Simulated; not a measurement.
Ag, 47 electrons, occupied as [Kr] 4d10 5s1 (the NIST ground configuration). Method: Dirac Kohn-Sham, PBE, spin-unpolarised, spherical densities, finite nucleus; Fermi nuclear charge, rms radius 4.5454 fm; computed with a radial shooting solver on a logarithmic mesh with Libxc functionals.

Unscreened Slater integrals over Kohn-Sham orbitals (hartree). Large and small components are both included.

integral,value
"F0(5s1/2,5s1/2)",0.28648
"F0(5s1/2,4d5/2)",0.35810
"G2(5s1/2,4d5/2)",0.059272
"F0(5s1/2,4d3/2)",0.35903
"G2(5s1/2,4d3/2)",0.056872
"F0(5s1/2,4p3/2)",0.37129
"G1(5s1/2,4p3/2)",0.018487
"F0(4d5/2,4d5/2)",0.64343
"F2(4d5/2,4d5/2)",0.31131
"F4(4d5/2,4d5/2)",0.20083
"F0(4d5/2,4d3/2)",0.64909
"F2(4d5/2,4d3/2)",0.31434
"G2(4d5/2,4d3/2)",0.31418
"G4(4d5/2,4d3/2)",0.20281
"F0(4d5/2,4p3/2)",0.74169
"F2(4d5/2,4p3/2)",0.35628
"G1(4d5/2,4p3/2)",0.44560
"G3(4d5/2,4p3/2)",0.27060
"F0(4d3/2,4d3/2)",0.65488
"F2(4d3/2,4d3/2)",0.31753
"F0(4d3/2,4p3/2)",0.74987
"F2(4d3/2,4p3/2)",0.36230
"G1(4d3/2,4p3/2)",0.45466
"G3(4d3/2,4p3/2)",0.27629
"F0(4p3/2,4p3/2)",0.89046
"F2(4p3/2,4p3/2)",0.46556

The calculation behind this needed 0.17 s of wall time on one thread (processor not recorded).
